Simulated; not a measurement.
Input (HF/def2-TZVP):

Input:
```yaml
crystal:
  periodic: [false, false, false]
  atoms:
    - {symbol: P, position_ang: [-0.00000000, -0.00000000, -0.08928302]}
    - {symbol: H, position_ang: [0.00000000, 0.00000000, 1.33924536]}
basis:
  gaussian:
    orbitals: def2-TZVP
hamiltonian:
  xc: {name: HF}
magnetization: {spin_polarized: true, initial_magnetization: 2}
relax: {f_tol: 0.003, max_steps: 100}
```

End of the output:

```
reference -9287.02850896 eV, -341.2920027302 hartree; 9, 7 occupied and 34, 36 virtual orbitals, 384 factors
relax step   1: F+E_penalty+E_count = -9287.02850896 eV  Δ(F+E_penalty+E_count) = +0.000e0 eV  max|allowed force component| = 3.578e-1 eV/Å  Δτ_max = 0.0000 Å  (36 SCF iters, accepted)
these checks for a lower state are left out or cut short: starts, cluster_reference, orbital_swaps, neighbouring_geometries, increment
integrals: 0.00 GiB planned
384 factors; their error is unknown
mean field: 0.07 GiB planned
mean field evaluation 16: about -9286.9842 eV, gradient 2.9e-1 eV
mean field -9287.03124394 eV, -341.2921032389 hartree, gradient 7.1e-5 eV, S^2 2.028358; 0 other end points of the search recorded, 0 dependent functions left out
the calculation of the forces begins
reference -9287.03124394 eV, -341.2921032389 hartree; 9, 7 occupied and 34, 36 virtual orbitals, 384 factors
relax step   2: F+E_penalty+E_count = -9287.03124394 eV  Δ(F+E_penalty+E_count) = -2.735e-3 eV  max|allowed force component| = 1.116e-1 eV/Å  Δτ_max = 0.0058 Å  (30 SCF iters, accepted)
these checks for a lower state are left out or cut short: starts, cluster_reference, orbital_swaps, neighbouring_geometries, increment
integrals: 0.00 GiB planned
384 factors; their error is unknown
mean field: 0.07 GiB planned
mean field -9287.03152676 eV, -341.2921136325 hartree, gradient 7.1e-5 eV, S^2 2.028398; 0 other end points of the search recorded, 0 dependent functions left out
the calculation of the forces begins
reference -9287.03152676 eV, -341.2921136325 hartree; 9, 7 occupied and 34, 36 virtual orbitals, 384 factors
relax step   3: F+E_penalty+E_count = -9287.03152676 eV  Δ(F+E_penalty+E_count) = -2.828e-4 eV  max|allowed force component| = 1.817e-3 eV/Å  Δτ_max = 0.0026 Å  (31 SCF iters, accepted)
integrals: 0.00 GiB planned
384 factors; their error is unknown
mean field: 0.07 GiB planned
mean field evaluation 32: about -9286.9763 eV, gradient 6.5e-1 eV
mean field -9287.03152676 eV, -341.2921136325 hartree, gradient 7.1e-5 eV, S^2 2.028398; 1 other end points of the search recorded, 0 dependent functions left out
the calculation of the forces begins
reference -9287.03152676 eV, -341.2921136325 hartree; 9, 7 occupied and 34, 36 virtual orbitals, 384 factors
Total energy: -9287.03152676 eV, -341.2921136325 hartree
Atom 0 at    -0.000000    -0.000000    -0.080918 Å, force     0.000000    -0.000000    -0.001817 eV/Å
Atom 1 at     0.000000     0.000000     1.330881 Å, force    -0.000000     0.000000     0.001817 eV/Å
Dipole moment:    -0.000000    -0.000000     0.115077 e Å
```
